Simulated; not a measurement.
A set of 12 reactions (ligand exchange), with CCSD(T)/CBS values in kJ/mol:

| reaction | ΔE |
| --- | --- |
| `O[SiH2]CBF` + `CO[SiH2]N` → `CO[SiH2]N[SiH2]O` + `CBF` | -59.9 |
| `C[C](=N)[InH2]` + `CN[SiH3]` → `C[N]([SiH3])[InH2]` + `CC=N` | -58.9 |
| `F[Si]1([SiH3])CC1` + `[OH][GaH][Br]` → `[SiH3][O][GaH][Br]` + `F[SiH]1CC1` | -92.8 |
| `[CH3][AlH][S][GaH2]` + HI → `[CH3][AlH][I]` + `[SH][GaH2]` | -39.6 |
| `[CH3][Ge]([F])([Cl])[C]#N` + NH₃ → `[CH3][Ge]([NH2])([F])[Cl]` + `C#N` | -12.0 |
| `N=C[SiH2][GaH2]` + H–F → `F[SiH2][GaH2]` + `C=N` | -64.8 |
| `C#CBCC` + `[SiH3]S` → `CCBS[SiH3]` + `C#C` | -37.5 |
| `F/C=[C](/[AlH2])[SiH3]` + `[NH2][GaH][OH]` → `[NH2][GaH][O][SiH3]` + `F/C=[CH]/[AlH2]` | -93.6 |
| `CB([SiH3])Br` + NH₃ → `CB(N)Br` + SiH₄ | -147.7 |
| `[OH][Al]([GaH2])[CH2]F` + `[OH][AlH2]` → `[AlH2][O][GaH2]` + `[OH][AlH][CH2]F` | -56.6 |
| `C[SiH2]S[SiH2]F` + CH₃OH → `CO[SiH2]S[SiH2]F` + CH₄ | -104.4 |
| `[CH3][SnH]([OH])[CH]=O` + H–F → `[CH3][SnH]([OH])[F]` + `C=O` | -94.2 |

Calculated with an electronic-structure code (gas phase, PBE0-D4/def2-TZVP geometries, no zero-point term in ΔE). CCSD(T)/CBS adds triple-zeta CCSD(T) − MP2 to the extrapolated MP2 energy (def2 sets, frozen cores). This one scheme is used for every species. Double bonds are as drawn, so ΔE can hold a change between cis and trans. Functionals use def2-TZVPP. B3LYP here is the variant with VWN-RPA as its local correlation; programs differ in this. Elements past krypton have def2 core potentials. For Br, Ga, Ge, I, In, Sn outer-core shells are correlated without core-valence functions, which leaves a few kJ/mol of doubt a bond. Scalar relativity is left out up to krypton. Each species was taken in one conformer, which may not be the lowest. Close contacts that the SMILES don't draw, and that count in the energies: In···N 2.55 Å in `C[C](=N)[InH2]`; Ga···N 2.14 Å in `N=C[SiH2][GaH2]`.

**Question.** Give the mean, mean absolute and largest difference (level minus CCSD(T)/CBS, kJ/mol) for: PBE0-D4, B3LYP-D4, ωB97X-V, B2PLYP, PBE, PBE0, B3LYP, HF/def2-TZVPP, MP2/def2-TZVPP, SCS-MP2/def2-TZVPP, CCSD/def2-TZVPP, CCSD(T)/def2-TZVPP, SCS-MP2/def2-QZVPP, CCSD/CBS(def2). (An estimate is asked.)

**Answer.** The program gave:
| level | mean | mean absolute | largest |
| --- | --- | --- | --- |
| PBE0-D4 | 6.5 | 6.5 | 19.2 |
| B3LYP-D4 | -1.3 | 4.4 | -15.2 |
| ωB97X-V | -1.0 | 3.6 | -9.8 |
| B2PLYP | -3.3 | 5.9 | -17.4 |
| PBE | 9.1 | 9.7 | 30.6 |
| PBE0 | 6.0 | 6.8 | 19.2 |
| B3LYP | -2.1 | 7.6 | -28.9 |
| HF/def2-TZVPP | -14.0 | 18.1 | -47.2 |
| MP2/def2-TZVPP | -2.1 | 4.0 | -12.4 |
| SCS-MP2/def2-TZVPP | -4.9 | 5.8 | -15.0 |
| CCSD/def2-TZVPP | -1.8 | 3.4 | -6.8 |
| CCSD(T)/def2-TZVPP | 0.0 | 2.1 | -4.6 |
| SCS-MP2/def2-QZVPP | -5.2 | 5.9 | -13.3 |
| CCSD/CBS(def2) | -1.9 | 2.5 | -8.1 |

The largest T1 diagnostic in the set is 0.015, for `C=O` (customary mark 0.02).

CCSD(T)/CBS is a level of theory with its own doubt, and the functionals carry their triple-zeta basis error, so these figures describe this set and don't rank the functionals.

Wall times of runs on species here (2 to 15 atoms): PBE0-D4/def2-TZVPP single point (46 runs), 0.15 to 6.5 s each on 2 to 4 threads, plus one NVIDIA H100 GPU for 2 of the runs; B3LYP-D4/def2-TZVPP single point (46 runs), 0.25 to 10 s each on 2 to 4 threads, plus one NVIDIA H100 GPU for 2 of the runs; CCSD(T)/def2-QZVPP single point (13 runs), 0.75 to 87 s each on 2 threads, plus one NVIDIA H100 GPU for 2 of the runs; MP2/def2-QZVPP single point (33 runs), 3.4 to 45 s each on 2 to 4 threads, plus one NVIDIA H100 GPU for 2 of the runs; CCSD(T)/def2-TZVPP single point (46 runs), 0.25 s to 15 min each on 2 to 4 threads, plus one NVIDIA H100 GPU for 3 of the runs; PBE0-D4/def2-TZVP vibrational analysis (44 runs), 1.2 s to 5 min each on 2 to 4 threads, plus one NVIDIA H100 GPU for one of the runs. They ran on various AMD EPYC, Arm Neoverse and Intel Xeon processors (where recorded). Some hosts and some GPUs were shared, and the program was a development build.
